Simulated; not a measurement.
Results of a calculation; reference values are marked as such.
All-electron atom: Th X in [Hg] 6p1.

Code: a radial shooting solver on a logarithmic mesh with Libxc functionals. Model: Dirac Kohn-Sham, PBE, spin-unpolarised, spherical densities, finite nucleus; open shells fill j = l - 1/2 first; Fermi nuclear charge, rms radius 5.7848 fm.

Energy parts (eV):
| part | energy |
|---|---|
| total | -721211.51 |
| kinetic | 872220.33 |
| electron-nucleus | -1841816.67 |
| Hartree | 260782.47 |
| exchange-correlation | -12397.64 |

Orbitals (lengths in bohr, moments of r in powers of bohr):
\begin{tabular}{lrrrr}
orbital & occ. & eigenvalue (eV) & <1/r> & <r^4> \\ \hline
1s1/2 & 2 & -109778.3 & 117.8 & 2.205e-07 \\
2s1/2 & 2 & -20428.32 & 29.66 & 0.00003025 \\
2p1/2 & 2 & -19706.52 & 29.63 & 0.00001738 \\
2p3/2 & 4 & -16273.80 & 22.22 & 0.00003171 \\
3s1/2 & 2 & -5203.098 & 10.82 & 0.001077 \\
3p1/2 & 2 & -4871.092 & 10.73 & 0.0009162 \\
3p3/2 & 4 & -4084.865 & 8.776 & 0.001421 \\
3d3/2 & 4 & -3548.062 & 8.679 & 0.0009053 \\
3d5/2 & 6 & -3386.675 & 8.275 & 0.001028 \\
4s1/2 & 2 & -1391.312 & 4.632 & 0.02215 \\
4p1/2 & 2 & -1241.972 & 4.525 & 0.02267 \\
4p3/2 & 4 & -1039.240 & 3.852 & 0.03390 \\
4d3/2 & 4 & -798.3090 & 3.669 & 0.03616 \\
4d5/2 & 6 & -760.7804 & 3.528 & 0.04048 \\
4f5/2 & 6 & -444.8032 & 3.251 & 0.04533 \\
4f7/2 & 8 & -435.2250 & 3.198 & 0.04791 \\
5s1/2 & 2 & -391.4696 & 2.041 & 0.4119 \\
5p1/2 & 2 & -334.3255 & 1.931 & 0.4984 \\
5p3/2 & 4 & -287.4266 & 1.688 & 0.7415 \\
5d3/2 & 4 & -202.8608 & 1.475 & 1.234 \\
5d5/2 & 6 & -195.7793 & 1.426 & 1.377 \\
5f5/2 & 0 & -106.2068 & 1.033 & 4.949 \\
5f7/2 & 0 & -105.1984 & 1.019 & 5.169 \\
6s1/2 & 2 & -145.8633 & 0.9416 & 6.930 \\
6p1/2 & 1 & -126.8045 & 0.8697 & 9.342 \\
6p3/2 & 0 & -115.6206 & 0.7864 & 12.97 \\
7s1/2 & 0 & -76.5401 & 0.5301 & 65.84 \\
\end{tabular}

The highest occupied level is 6p1/2 at -126.80 eV. For comparison, the ionisation energy in NIST's Atomic Spectra Database is 133 eV (theoretical). In exact Kohn-Sham theory the highest level is minus the ionisation energy, but local and semilocal functionals leave it too shallow, through self-interaction and a potential that decays too fast; potentials with the right tail come closer. Summed over all electrons, <r^2> = 27.15 bohr^2, which gives a Langevin (diamagnetic) susceptibility term of -21.5 x 10^-6 cm^3/mol.

Beside tabulated values, note that spin-unpolarised runs miss the spin-polarisation part of the exchange energy of open shells.

Time and hardware: the run behind this took 0.25 s on one thread (processor not recorded).
